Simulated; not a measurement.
Someone proposes this structure and relaxes it. [SbF5]+, multiplicity 4.

```xyz
6

Sb    -0.0096     0.0143     0.0338
F      1.2877    -0.7893     1.1805
F     -1.2615     0.7552    -1.1528
F      0.2330     1.6629     0.8518
F      1.0817    -0.4381    -1.4986
F     -1.3313    -1.2051     0.5852
```
Charge +1, spin multiplicity 4.

Problem. What does the optimisation end at, by PBE0/def2-TZVP with def2 ECPs, unrestricted as run?

Solution. After 30 energy evaluations the energy has fallen by 252.3 kJ/mol and it ends as a complex of F4Sb + F (closest contact Sb1···F2 2.7 Å, total charge +1). Against the intended bonding: No longer counted as bonds: Sb1–F2 (1.91 → 2.69 Å). The end point (C1): minimum.

Final geometry:
```xyz
6

Sb     0.1567     0.1772    -0.0404
F      1.4505    -1.1167     1.9296
F     -0.8773     0.9379    -1.4823
F     -0.0930     1.5975     1.1261
F      0.3883    -0.4874    -2.0580
F     -1.0252    -1.1087     0.5249
```

At this level the state lies 331.7 kJ/mol above the end found at multiplicity 2. At the end point <S²> = 3.76. Spin–orbit coupling is left out, which matters for heavy atoms. Which piece holds the charge and spin is not read from the run. Bonds are judged by distance (1.2 times the sum of covalent radii, 1.32 for bridging hydrogen, 1.5 where pieces are held stiffly; atoms across a flat four-ring of two O, N, S or halogen bridges, and doubly bridged s-block atoms, are not joined).
